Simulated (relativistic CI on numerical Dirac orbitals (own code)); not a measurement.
## Fm XLV: computed level list

Computed by Dirac-Coulomb-Breit CI, orbitals from a KLI potential per configuration, a model potential for QED, unscaled Slater integrals (own radial code, finite nucleus).

Configurations in the expansion (outside the closed core [Ar] 3d10): 4s²4p⁶4d¹⁰4f¹⁰, 4s²4p⁶4d⁹4f¹¹, 4s²4p⁶4d¹⁰4f⁹5s, 4s²4p⁶4d⁸4f¹², 4s²4p⁶4d¹⁰4f⁸5s², 4s²4p⁵4d¹⁰4f¹¹, 4s²4p⁴4d¹⁰4f¹², 4s4p⁶4d¹⁰4f¹¹, 4s²4p⁵4d⁹4f¹², 4p⁶4d¹⁰4f¹², 4s4p⁶4d⁹4f¹². Levels of other configurations are missing.

```tsv
No.	Configuration	Term	J	E (eV)	%	Next component (%)	jj configuration (%)
41	4s²4p⁶4d¹⁰4f¹⁰	³I	7	45.855	37	26 ³K	4f5/2^4 4f7/2^6 (89)
42	4s²4p⁶4d¹⁰4f¹⁰	³G	3	46.975	35	23 ⁵F	4f5/2^4 4f7/2^6 (94)
43	4s²4p⁶4d¹⁰4f¹⁰	³P	1	47.547	50	31 ⁵F	4f5/2^4 4f7/2^6 (86)
44	4s²4p⁶4d¹⁰4f¹⁰	³G	4	47.650	27	17 ⁵G	4f5/2^5 4f7/2^5 (47)
45	4s²4p⁶4d¹⁰4f¹⁰	³P	0	47.726	90	8 ⁵D	4f5/2^4 4f7/2^6 (67)
46	4s²4p⁶4d¹⁰4f¹⁰	⁵S	2	48.147	32	21 ¹D	4f5/2^4 4f7/2^6 (92)
47	4s²4p⁶4d¹⁰4f¹⁰	³I	6	48.774	39	28 ³K	4f5/2^5 4f7/2^5 (62)
48	4s²4p⁶4d¹⁰4f¹⁰	³M	9	49.055	80	20 ³L	4f5/2^4 4f7/2^6 (100)
49	4s²4p⁶4d¹⁰4f¹⁰	⁵G	4	49.157	46	27 ³G	4f5/2^4 4f7/2^6 (89)
50	4s²4p⁶4d¹⁰4f¹⁰	³F	4	49.785	44	27 ³G	4f5/2^4 4f7/2^6 (67)
51	4s²4p⁶4d¹⁰4f¹⁰	³F	3	50.368	47	29 ³G	4f5/2^5 4f7/2^5 (92)
52	4s²4p⁶4d¹⁰4f¹⁰	³H	6	50.563	47	26 ³K	4f5/2^4 4f7/2^6 (70)
53	4s²4p⁶4d¹⁰4f¹⁰	³F	2	50.951	29	25 ³D	4f5/2^4 4f7/2^6 (80)
54	4s²4p⁶4d¹⁰4f¹⁰	¹L	8	51.309	41	30 ³L	4f5/2^4 4f7/2^6 (91)
55	4s²4p⁶4d¹⁰4f¹⁰	⁵D	3	51.561	40	20 ³F	4f5/2^4 4f7/2^6 (95)
56	4s²4p⁶4d¹⁰4f¹⁰	³H	5	51.606	36	36 ³I	4f5/2^4 4f7/2^6 (76)
57	4s²4p⁶4d¹⁰4f¹⁰	³K	7	52.105	41	32 ³L	4f5/2^4 4f7/2^6 (90)
58	4s²4p⁶4d¹⁰4f¹⁰	³D	2	52.514	32	30 ³F	4f5/2^5 4f7/2^5 (61)
59	4s²4p⁶4d¹⁰4f¹⁰	¹I	6	53.934	36	36 ³I	4f5/2^4 4f7/2^6 (89)
60	4s²4p⁶4d¹⁰4f¹⁰	³D	1	54.078	49	48 ³P	4f5/2^5 4f7/2^5 (87)
61	4s²4p⁶4d¹⁰4f¹⁰	¹H	5	54.363	32	26 ³H	4f5/2^5 4f7/2^5 (57)
62	4s²4p⁶4d¹⁰4f¹⁰	³F	4	55.327	39	37 ³H	4f5/2^4 4f7/2^6 (95)
63	4s²4p⁶4d¹⁰4f¹⁰	³H	5	55.784	57	15 ¹H	4f5/2^4 4f7/2^6 (76)
64	4s²4p⁶4d¹⁰4f¹⁰	¹N	10	56.083	84	16 ³M	4f5/2^4 4f7/2^6 (98)
65	4s²4p⁶4d¹⁰4f¹⁰	³P	0	56.152	75	22 ⁵D	4f5/2^4 4f7/2^6 (46)
66	4s²4p⁶4d¹⁰4f¹⁰	⁵D	2	56.357	42	32 ³P	4f5/2^4 4f7/2^6 (92)
67	4s²4p⁶4d¹⁰4f¹⁰	³F	3	57.174	53	33 ³G	4f5/2^4 4f7/2^6 (90)
68	4s²4p⁶4d¹⁰4f¹⁰	³K	6	58.265	51	36 ³H	4f5/2^4 4f7/2^6 (96)
69	4s²4p⁶4d¹⁰4f¹⁰	¹L	8	58.581	50	33 ³K	4f5/2^4 4f7/2^6 (93)
70	4s²4p⁶4d¹⁰4f¹⁰	³H	4	58.937	42	35 ³G	4f5/2^4 4f7/2^6 (96)
71	4s²4p⁶4d¹⁰4f¹⁰	³G	5	61.111	50	29 ¹H	4f5/2^4 4f7/2^6 (82)
72	4s²4p⁶4d¹⁰4f¹⁰	³I	7	61.472	64	28 ³K	4f5/2^4 4f7/2^6 (98)
73	4s²4p⁶4d¹⁰4f¹⁰	¹S	0	62.136	49	36 ⁵D	4f5/2^4 4f7/2^6 (85)
74	4s²4p⁶4d¹⁰4f¹⁰	¹F	3	62.399	54	22 ³G	4f5/2^4 4f7/2^6 (90)
75	4s²4p⁶4d¹⁰4f¹⁰	³I	5	63.849	65	19 ³H	4f5/2^4 4f7/2^6 (95)
76	4s²4p⁶4d¹⁰4f¹⁰	¹D	2	64.000	54	23 ³F	4f5/2^4 4f7/2^6 (74)
77	4s²4p⁶4d¹⁰4f¹⁰	³H	5	64.600	47	27 ⁵I	4f5/2^3 4f7/2^7 (88)
78	4s²4p⁶4d¹⁰4f¹⁰	¹I	6	65.009	62	23 ³H	4f5/2^4 4f7/2^6 (79)
79	4s²4p⁶4d¹⁰4f¹⁰	³F	4	65.886	28	18 ⁵I	4f5/2^3 4f7/2^7 (59)
80	4s²4p⁶4d¹⁰4f¹⁰	³D	1	65.950	44	33 ⁵F	4f5/2^3 4f7/2^7 (76)
81	4s²4p⁶4d¹⁰4f¹⁰	³G	3	66.108	56	35 ³D	4f5/2^4 4f7/2^6 (95)
82	4s²4p⁶4d¹⁰4f¹⁰	³F	4	67.401	35	25 ¹G	4f5/2^4 4f7/2^6 (65)
83	4s²4p⁶4d¹⁰4f¹⁰	³G	3	69.443	45	30 ³F	4f5/2^3 4f7/2^7 (95)
84	4s²4p⁶4d¹⁰4f¹⁰	⁵G	2	69.711	22	20 ³D	4f5/2^3 4f7/2^7 (86)
85	4s²4p⁶4d¹⁰4f¹⁰	³F	3	70.735	49	23 ⁵G	4f5/2^3 4f7/2^7 (96)
86	4s²4p⁶4d¹⁰4f¹⁰	¹L	8	70.800	39	36 ³M	4f5/2^3 4f7/2^7 (92)
87	4s²4p⁶4d¹⁰4f¹⁰	³K	7	70.810	30	30 ³L	4f5/2^3 4f7/2^7 (93)
88	4s²4p⁶4d¹⁰4f¹⁰	¹I	6	71.794	47	19 ³I	4f5/2^3 4f7/2^7 (80)
89	4s²4p⁶4d¹⁰4f¹⁰	³P	1	72.066	47	45 ³D	4f5/2^4 4f7/2^6 (72)
90	4s²4p⁶4d¹⁰4f¹⁰	³H	4	72.978	63	16 ³F	4f5/2^4 4f7/2^6 (77)
91	4s²4p⁶4d¹⁰4f¹⁰	³F	2	73.107	51	27 ³P	4f5/2^4 4f7/2^6 (56)
92	4s²4p⁶4d¹⁰4f¹⁰	³F	2	74.871	38	27 ³P	4f5/2^3 4f7/2^7 (53)
93	4s²4p⁶4d¹⁰4f¹⁰	³H	6	75.501	81	11 ³I	4f5/2^4 4f7/2^6 (93)
94	4s²4p⁶4d¹⁰4f¹⁰	³H	5	75.844	32	25 ¹H	4f5/2^3 4f7/2^7 (94)
95	4s²4p⁶4d¹⁰4f¹⁰	¹G	4	78.375	34	26 ³F	4f5/2^3 4f7/2^7 (82)
96	4s²4p⁶4d¹⁰4f¹⁰	¹G	4	81.493	70	22 ³F	4f5/2^4 4f7/2^6 (86)
97	4s²4p⁶4d¹⁰4f¹⁰	³P	1	81.923	68	32 ⁵D	4f5/2^3 4f7/2^7 (96)
98	4s²4p⁶4d¹⁰4f¹⁰	¹I	6	86.940	52	17 ³I	4f5/2^3 4f7/2^7 (90)
99	4s²4p⁶4d¹⁰4f¹⁰	³G	4	87.928	34	33 ¹G	4f5/2^3 4f7/2^7 (87)
100	4s²4p⁶4d¹⁰4f¹⁰	³F	2	90.044	28	25 ³P	4f5/2^3 4f7/2^7 (55)
101	4s²4p⁶4d¹⁰4f¹⁰	³F	3	90.057	43	25 ³D	4f5/2^3 4f7/2^7 (96)
102	4s²4p⁶4d¹⁰4f¹⁰	³H	4	90.094	42	24 ¹G	4f5/2^2 4f7/2^8 (88)
103	4s²4p⁶4d¹⁰4f¹⁰	³H	5	92.142	45	34 ¹H	4f5/2^3 4f7/2^7 (93)
104	4s²4p⁶4d¹⁰4f¹⁰	¹D	2	93.768	52	30 ³P	4f5/2^4 4f7/2^6 (51)
105	4s²4p⁶4d¹⁰4f¹⁰	¹D	2	97.370	59	17 ³F	4f5/2^2 4f7/2^8 (45)
106	4s²4p⁶4d¹⁰4f¹⁰	¹S	0	99.651	64	30 ³P	4f5/2^4 4f7/2^6 (59)
107	4s²4p⁶4d¹⁰4f¹⁰	¹S	0	112.869	59	35 ³P	4f5/2^2 4f7/2^8 (62)
108	4s²4p⁶4d¹⁰4f⁹5s	⁵I°	8	347.567	38	37 ⁷H°	4f7/2^3 5s (91)
109	4s²4p⁶4d¹⁰4f⁹5s	³I°	7	350.485	28	25 ⁵H°	4f7/2^3 5s (94)
110	4s²4p⁶4d¹⁰4f⁹5s	⁵F°	5	352.693	39	23 ³G°	4f7/2^3 5s (93)
```

Energies count from the lowest computed level; ° marks odd parity. Filled j subshells are mostly left out of the jj labels.

The mean weight of the leading LS term, summed over parents, in these 70 levels is 47 %, and that of the leading jj configuration (from the same eigenvectors) 81 %, so jj coupling describes them better and the LS labels are nominal.

At this charge energies of transitions that change n are usually good to better than 1 %, and those within a shell (Δn = 0) to a few per cent.

LS names give the leading component of a level, which can be under half, so a name can repeat, a term be missing and a line seem to break the LS rules.

Cost: the calculation behind this took 2.5 s of wall time on one thread (processor not recorded).
